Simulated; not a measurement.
Total energies of the cluster BC4 (the lowest doublet isomer of a short search) from the program at PBE0-D4/def2-TZVP, gas phase (1 Eh = 27.2114 eV = 2625.5 kJ/mol). The reference geometry is relaxed at r2SCAN-D4/def2-SVP.

```xyz
5

B    -0.8436   -0.8091   -2.3800
C     0.8283    0.7941    2.3364
C    -0.4047   -0.3880   -1.1415
C     0.4171    0.4001    1.1768
C     0.0029    0.0029    0.0082
```

```csv
state,geometry,energy (Eh)
charge 0 doublet,reference,-176.78633
charge 1 triplet,reference,-176.41543
charge 0 quartet,relaxed at r2SCAN-D4/def2-SVP,-176.71617
free B atom (doublet),–,-24.61828
free C atom (triplet),–,-37.80537
```

Problem. Work out the vertical ionisation energy to the triplet.

Solution. E(charge 1 triplet) − E(charge 0 doublet) = -176.41543 − (-176.78633) = 0.37090 Eh = 10.09 eV. For comparison, −ε of the highest occupied level of the spin that leaves is 8.17 eV at this level, 1.92 eV less.

Problem. Which of the charge 0 states is lowest, and how far above it are the others?

Solution. The doublet. quartet: -176.71617 − (-176.78633) = 0.07016 Eh = 184.2 kJ/mol.

Problem. What is the binding energy per atom against free atoms?

Solution. Atoms: 1 × (-24.61828) + 4 × (-37.80537) = -175.83976 Eh. Binding: -175.83976 − (-176.78633) = 0.94657 Eh = 25.76 eV, or 5.15 eV for each of 5 atoms (no zero-point energy, no counterpoise term).

At PBE0-D4/def2-TZVP the charge 0 doublet is spin-contaminated (final ⟨S²⟩ up to 0.86, 0.75 for a pure state). At PBE0-D4/def2-TZVP the charge 1 triplet is spin-contaminated (final ⟨S²⟩ up to 2.20, 2.00 for a pure state). At PBE0-D4/def2-TZVP the charge 0 quartet is spin-contaminated (final ⟨S²⟩ up to 3.88, 3.75 for a pure state). 

The structure comes from a short search, and lower isomers may exist.

Run times: 3 timed runs behind this (PBE0-D4/def2-TZVP single point; inputs of 5 atoms) took 2 to 7 s of wall time each, on 4 threads of Intel Xeon Platinum 8259CL. Launch command: `dft run in.yaml --threads 4 --pin off --events-out ev --progress --plain --max-ram 3916MiB`. The hosts were shared with other jobs. The program was a development build.
